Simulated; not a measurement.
Consider the isomerisation: `C[CH2][Ge][SH]` → `C=[C](S)[GeH3]`.

Calculated with an electronic-structure code (gas phase, PBE0-D4/def2-TZVP geometries, no zero-point term in ΔE). CCSD(T)/CBS is the MP2 limit (def2-TZVPP, def2-QZVPP) plus CCSD(T) − MP2 in def2-TZVPP, frozen cores. Functionals use def2-TZVPP. For Ge outer-core shells are correlated without core-valence functions, which leaves a few kJ/mol of doubt a bond. Scalar relativity is left out up to krypton. Each species was taken in one conformer, which may not be the lowest.

Question: Is it downhill or uphill in electronic energy at CCSD(T)/CBS, and by how much? (Estimate.)

Answer: Computed: Uphill: ΔE = +30.9 kcal/mol.

Question: What do these levels give: PBE0-D4, PBE, HF/def2-TZVPP, MP2/def2-TZVPP, SCS-MP2/def2-TZVPP, CCSD/def2-TZVPP? (Best estimate.)

Answer: Computed: PBE0-D4 33.0, PBE 33.6, HF/def2-TZVPP 28.3, MP2/def2-TZVPP 28.1, SCS-MP2/def2-TZVPP 27.5, CCSD/def2-TZVPP 28.5 kcal/mol.

Largest T1 diagnostic among the species: 0.013.

Wall times of runs on species here (10 atoms): PBE0-D4/def2-TZVPP single point (2 runs), 1.6 to 2.9 s each; CCSD(T)/def2-TZVPP single point (2 runs), 31 s to 2.1 min each. They ran on 4 threads of Arm Neoverse V2 or Intel Xeon 6975P-C. The hosts were shared with other jobs. The program was a development build.
